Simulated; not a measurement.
Results of a calculation; reference values are marked as such.
Problem. These are the eigenvalues of the occupied orbitals of an atom or ion with whole-number occupations (eV). Level of theory: non-relativistic Kohn-Sham, LB94 model potential, spin-polarised, spherical densities, point nucleus (a radial shooting solver on a logarithmic mesh with Libxc functionals).

1s down: -99404.01
1s up: -99403.46
2s up: -21470.95
2s down: -21469.27
2p down: -20980.61
2p up: -20980.40
3s up: -8646.353
3s down: -8630.039
3p up: -8442.572
3p down: -8424.940
3d up: -8114.096

Which element is it, and in what charge state? The configuration may be excited. Open shells, if any, are filled with parallel spins first.

Solution. Z = 89, actinium, charge +69: Ac69+ in [Ar] 3d2. The list shows which subshells hold electrons but not how many an open one holds; the 1s level, -3653 hartree, gives Z - s = 85.5 by -(Z - s)^2/2, which with screening narrows Z to a few neighbours, and the depths of the outer levels then fix element, charge and occupations together.

Time and hardware: the run behind this took 0.1 s of wall time on one thread (processor not recorded).
